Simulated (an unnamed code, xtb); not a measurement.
One start, two levels: [Al(OSiH3)2]+ (intended: SMILES [SiH3][O][Al+][O][SiH3]), all coordinates scaled by 0.88.

```xyz
11

Al     0.0283     0.0175     0.0001
O      0.1859    -0.3406     1.3642
Si     0.3263    -0.7302     2.8518
H      1.4447    -0.1721     3.1455
H      0.3265    -2.0091     2.7551
H     -0.7286    -0.1933     3.3494
O     -0.1381     0.3557    -1.3654
Si    -0.3365     0.7250    -2.8495
H      0.1621    -0.3159    -3.4192
H      0.3455     1.8120    -2.9434
H     -1.6161     0.8511    -2.8887
```
Charge +1, spin multiplicity 1.

With GFN2-xTB in xtb 6.7.1 the first stationary point (not proven a minimum (small imaginary modes left: 11i cm⁻¹)) lies 609.9 kJ/mol below the start; the intended bonds are there; point group D3.

**Question.** What does B3LYP (VWN5)/def2-TZVP, restricted (unnamed code) give from the same start?

**Answer.** The same connectivity: the first stationary point (very flat minimum (lowest mode 10i cm⁻¹; its symmetry is not resolved)) lies 600.9 kJ/mol below the start; the intended bonds are there; point group D3.
Distances (Å): Al1–O2 1.611, Al1–O7 1.611, O2–Si3 1.704, Si3–H4 1.472, Si3–H5 1.472, Si3–H6 1.472, O7–Si8 1.704, Si8–H9 1.472, Si8–H10 1.472, Si8–H11 1.472; angles (°): O2–Al1–O7 179.9, Al1–O2–Si3 179.9, O2–Si3–H4 105.9, O2–Si3–H5 105.9, O2–Si3–H6 105.9, H4–Si3–H5 112.8, H4–Si3–H6 112.8, H5–Si3–H6 112.8, Al1–O7–Si8 179.9, O7–Si8–H9 105.9, O7–Si8–H10 105.9, O7–Si8–H11 105.9, H9–Si8–H10 112.8, H9–Si8–H11 112.8 (the first ones only).  Bonds are judged by distance (1.2 times the sum of covalent radii, 1.32 for bridging hydrogen, 1.5 where pieces are held stiffly; atoms across a flat four-ring of two O, N, S or halogen bridges, and doubly bridged s-block atoms, are not joined).
